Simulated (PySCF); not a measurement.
Gas-phase reaction: Sb₄ + 6 H₂ + 3 C₄H₈ (1-butene) → 4 Sb(CH₃)₃

Method: PySCF energies plus ideal-gas RRHO corrections (1 bar). S°(298 K) at PBE0/def2-TZVP differs from the NASA 1993 table for C₄H₈ (1-butene) (-15 J/mol/K); whether the harmonic model or the table's entry is off was not settled. † marks an energy on the PBE0/def2-TZVP geometry and frequencies. CCSD(T) freezes the core. All species are closed-shell singlets. B3LYP is the form with VWN-RPA correlation. Sb: scalar-relativistic def2 core potential, no spin-orbit coupling. CCSD(T) isn't extrapolated to the basis-set limit. The harmonic model lacks anharmonicity and excited electronic states, which grow with temperature; levels with a mode under 35 cm⁻¹ are left out. Internal rotation in C₄H₈ (1-butene) is treated as a harmonic vibration of one conformer, which makes the entropy rough. Soft modes under 120 cm⁻¹ make the harmonic entropy rough for Sb(CH₃)₃.

```
level              ΔE electronic, kJ  ΔH°(298 K), kJ  ΔS°(298 K), J/K  ΔG°(800 K), kJ
-----------------  -----------------  --------------  ---------------  --------------
B3LYP/def2-TZVP†                -189             -96             -589             376
BLYP/def2-TZVP†                 -142             -50             -589             423
CCSD(T)/def2-SVP†               -113             -21             -589             452
HF/def2-TZVP†                   -230            -137             -589             336
PBE0/def2-SVP†                  -199            -107             -589             366
LDA/def2-TZVP†                  -294            -202             -589             271
```
ΔH° is lowest at LDA/def2-TZVP† and highest at CCSD(T)/def2-SVP†. No reference value is set beside these.
